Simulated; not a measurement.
Reactions of CH6BFOSi, SMILES `FBOC[SiH3]`.

Calculated with an electronic-structure code (gas phase, PBE0-D4/def2-TZVP geometries, no zero-point term in ΔE). CBS: MP2 limit from def2 TZ/QZ plus the TZ coupled-cluster correction, frozen cores. This one scheme is used for every species. DFT in def2-TZVPP. Triplets are unrestricted, without spin–orbit coupling. Elements past krypton have def2 core potentials. For Ge, Se, Y outer-core shells are correlated without core-valence functions, which leaves a few kJ/mol of doubt a bond. Scalar relativity is left out up to krypton. Each species was taken in one conformer, which may not be the lowest.

```tsv
reaction	PBE0-D4 (kcal/mol)	B2PLYP (kcal/mol)	CCSD(T)/CBS(def2) (kcal/mol)
`FBOC[SiH3]` → `FBO[SiH3]` + `[CH2]` (triplet)	68.4	64.4	66.6
`FBOC[SiH3]` + `C[N](C)[Y]([OH])[OH]` → `C[N](C)[Y]([OH])[O][SiH3]` + `COBF`	-29.7	-32.4	-31.5
`FBOC[SiH3]` + `OBCl` → `[SiH3]OBCl` + `COBF`	-22.1	-24.9	-24.4
`FBOC[SiH3]` + H₂ → `BOC[SiH3]` + H–F	30.8	31.8	30.4
`FBOC[SiH3]` + `[CH2]1[GeH2][Se]1` → `[SiH3][GeH]1[CH2][Se]1` + `COBF`	-12.7	-11.3	-11.6
`FBOC[SiH3]` + H₂ → `COBF` + SiH₄	-9.4	-10.7	-9.0
`FBOC[SiH3]` + SiH₄ → `[SiH3]BOC[SiH3]` + H–F	40.0	44.9	41.2
`FBOC[SiH3]` + `CC(=O)O` → `CC(=O)O[SiH3]` + `COBF`	-21.2	-23.9	-23.5
`FBOC[SiH3]` → `OC([SiH3])BF`	32.4	35.1	34.0
`FBOC[SiH3]` + H–F → `FBOCF` + SiH₄	8.2	6.9	10.2
```

Largest T1 diagnostic: 0.015, for `[SiH3]BOC[SiH3]`.

Wall times of runs on species here: PBE0-D4/def2-TZVP vibrational analysis (14 runs), 0.15 s to 3.2 min each. They ran on 2 to 4 threads of various AMD EPYC and Arm Neoverse processors (where recorded), plus one NVIDIA H100 GPU for one of the runs. Some shared hosts and GPUs; development build.
